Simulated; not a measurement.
# Group exchange: CH6GeS + GeH(OH)3 → GeH3(SH) + CH6GeO3

Species: CH6GeS `C[S][GeH3]`, singlet; GeH(OH)3, singlet; GeH3(SH), singlet; CH6GeO3 `C[O][GeH]([OH])[OH]`, singlet. The partners trade CH3 for H: S–CH3 and O–H bonds give way to S–H and O–CH3.

Shapes, held fixed at every level: PBE0-D4/def2-TZVP. Flexible molecules stand in one conformer, not always the lowest. Programs: an electronic-structure code. The zero-point and thermal change to 298 K, harmonic and unscaled (PBE0-D4/def2-TZVP), is -3.4 kJ/mol.

```json
{"level": "SPW92/def2-TZVPP", "kind": "LDA", "ΔH(298 K) (kJ/mol)": "+39.4", "less CCSD(T)/def2-TZVPP": "+2.5", "core time (sum over the molecules)": "12 s"}
{"level": "PBE-D4/def2-TZVPP", "kind": "GGA", "ΔH(298 K) (kJ/mol)": "+41.3", "less CCSD(T)/def2-TZVPP": "+4.4", "core time (sum over the molecules)": "23 s"}
{"level": "r2SCAN-D4/def2-TZVPP", "kind": "meta-GGA", "ΔH(298 K) (kJ/mol)": "+39.8", "less CCSD(T)/def2-TZVPP": "+2.9", "core time (sum over the molecules)": "42 s"}
{"level": "PBE0-D4/def2-TZVPP", "kind": "global hybrid", "ΔH(298 K) (kJ/mol)": "+41.1", "less CCSD(T)/def2-TZVPP": "+4.2", "core time (sum over the molecules)": "27 s"}
{"level": "wB97M-V/def2-TZVPP", "kind": "range-separated hybrid", "ΔH(298 K) (kJ/mol)": "+38.9", "less CCSD(T)/def2-TZVPP": "+2.0", "core time (sum over the molecules)": "1.7 min"}
{"level": "MP2/def2-TZVPP", "kind": "perturbation theory", "ΔH(298 K) (kJ/mol)": "+44.2", "less CCSD(T)/def2-TZVPP": "+7.3", "core time (sum over the molecules)": "–"}
{"level": "CCSD/def2-SVP", "kind": "coupled cluster or CI", "ΔH(298 K) (kJ/mol)": "+18.3", "less CCSD(T)/def2-TZVPP": "-18.6", "core time (sum over the molecules)": "–"}
{"level": "CCSD(T)/def2-TZVPP", "kind": "coupled cluster or CI", "ΔH(298 K) (kJ/mol)": "+36.9", "less CCSD(T)/def2-TZVPP": "0.0", "core time (sum over the molecules)": "29 min"}
```

The highest level, CCSD(T)/def2-TZVPP, gives ΔH(298 K) = +36.9 kJ/mol; the levels span +18.3 to +44.2. The column of differences is taken from that level and isn't an error. No measured value is set beside it here. Relativity is left out for Ge. Outer-core shells of Ge are correlated in most correlated rows, in sets that cover them unevenly. Core time is wall time times threads, on shared x86 and Arm servers, and rough.

Timing: 25 timed runs behind this (inputs of 6 to 11 atoms) took 0.85 s to 6.3 min of wall time each (median 3.7 s), on 2 to 4 threads of Arm Neoverse V1 (where recorded). Of these: PBE-D4/def2-TZVPP single point (3 runs), 1.5 to 3 s each; PBE0-D4/def2-TZVPP single point (3 runs), 1.6 to 3.7 s each; CCSD(T)/def2-SVP single point (3 runs), 1.1 to 14 s each; wB97M-V/def2-TZVPP single point (3 runs), 6.5 to 14 s each; CCSD(T)/def2-TZVPP single point (3 runs), 13 s to 6.3 min each; PBE0-D4/def2-TZVP vibrational analysis (4 runs), 33 s to 3.4 min each. Each time covers all that its run computed. Some hosts were shared, so the times are rough. The program was a development build.
